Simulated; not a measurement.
At2+, 83 electrons, occupied as [Hg] 6p3. Method: scalar-relativistic Kohn-Sham, LB94 model potential, spin-polarised, spherical densities, finite nucleus; open shells are filled with parallel spins first (spin-orbit coupling, left out, can overturn this in heavy ions); Fermi nuclear charge, rms radius 5.5391 fm; computed with a radial shooting solver on a logarithmic mesh with Libxc functionals.

Normalised radial functions P(r) = r R(r), r in bohr:

```
   r/bohr * 6s up (the largest magnitude, 0.873, reaches the edge; | marks zero)
0.0007943                             |*
0.0009247                             |*
 0.001076                             |*
 0.001253                             | *
 0.001447                             | *
 0.001685                             | *
 0.001961                             | *
 0.002283                             | *
 0.002637                             |  *
  0.00307                             |  *
 0.003574                             |  *
 0.004128                             |  *
 0.004805                             |  *
 0.005594                             |  *
 0.006512                             |  *
 0.007521                             |  *
 0.008755                             |  *
  0.01019                             |  *
  0.01187                             | *
   0.0137                             |*
  0.01595                             |*
  0.01857                             *
  0.02162                            *|
  0.02497                          *  |
  0.02907                         *   |
  0.03384                         *   |
  0.03908                        *    |
   0.0455                        *    |
  0.05297                         *   |
  0.06166                           * |
  0.07121                             *
   0.0829                             |  *
  0.09651                             |    *
   0.1124                             |      *
   0.1298                             |      *
   0.1511                             |    *
   0.1759                             |*
   0.2031                          *  |
   0.2364                      *      |
   0.2752                   *         |
   0.3204                    *        |
   0.3701                         *   |
   0.4308                             | *
   0.5015                             |        *
   0.5839                             |             *
   0.6743                             |             *
    0.785                             |        *
   0.9139                             |*
    1.064                   *         |
    1.229          *                  |
     1.43    *                        |
    1.665  *                          |
    1.923    *                        |
    2.239        *                    |
    2.606              *              |
    3.034                   *         |
    3.504                       *     |
    4.079                          *  |
    4.749                            *|
    5.529                             *
    6.385                             *
    7.433                             *
```

6s up: eigenvalue -43.713 eV, 5 radial nodes at r = 0.0176, 0.0713, 0.183, 0.410, 0.923 bohr, <r> = 1.86 bohr, 90 % of the charge inside 2.67 bohr.

The run behind this took 2.1 s (wall time) on one thread (processor not recorded).
